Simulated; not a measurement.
Problem. The mean radii <r> (bohr) of the occupied orbitals of an atom or ion are listed with their occupations. Calculated with a radial shooting solver on a logarithmic mesh with Libxc functionals: scalar-relativistic Kohn-Sham, r2SCAN, spin-polarised, spherical densities, finite nucleus; meta-GGA in the generalised Kohn-Sham scheme; Fermi nuclear charge, rms radius of each element as measured or else 0.836 A^(1/3) + 0.57 fm.

| orbital | occ. | <r> |
|---|---|---|
| 1s down | 1 | 0.01260 |
| 1s up | 1 | 0.01260 |
| 2s down | 1 | 0.05283 |
| 2s up | 1 | 0.05283 |
| 2p up | 3 | 0.04999 |
| 2p down | 3 | 0.04999 |
| 3s up | 1 | 0.1364 |
| 3s down | 1 | 0.1364 |
| 3p up | 3 | 0.1419 |
| 3p down | 3 | 0.1419 |
| 3d up | 5 | 0.1295 |
| 3d down | 5 | 0.1295 |
| 4s up | 1 | 0.2937 |
| 4s down | 1 | 0.2938 |
| 4p up | 3 | 0.3184 |
| 4p down | 3 | 0.3184 |
| 4d up | 5 | 0.3296 |
| 4d down | 5 | 0.3296 |
| 4f up | 7 | 0.3215 |
| 4f down | 7 | 0.3215 |
| 5s up | 1 | 0.6041 |
| 5s down | 1 | 0.6019 |
| 5p up | 3 | 0.6816 |
| 5p down | 3 | 0.6788 |
| 5d up | 5 | 0.7895 |
| 5d down | 5 | 0.7871 |
| 6s up | 1 | 1.312 |
| 6s down | 1 | 1.334 |
| 6p up | 3 | 1.606 |
| 6p down | 3 | 1.641 |
| 5f up | 7 | 1.143 |
| 5f down | 1 | 1.181 |

Name the element and its charge.

Solution. Z = 97, berkelium, charge +3: Bk3+ in [Rn] 5f(up 7, down 1). The 1s radius gives Z: for a bare nucleus <r> = (2 gamma + 1)/(2Z) with gamma = sqrt(1 - (Z/c)^2), 0.01244 bohr for Z = 97, and screening makes it slightly larger (0.01260 here). The occupations add up to 94, and the charge is Z minus that.

Timing: the run behind this took 0.24 s on one thread (processor not recorded).
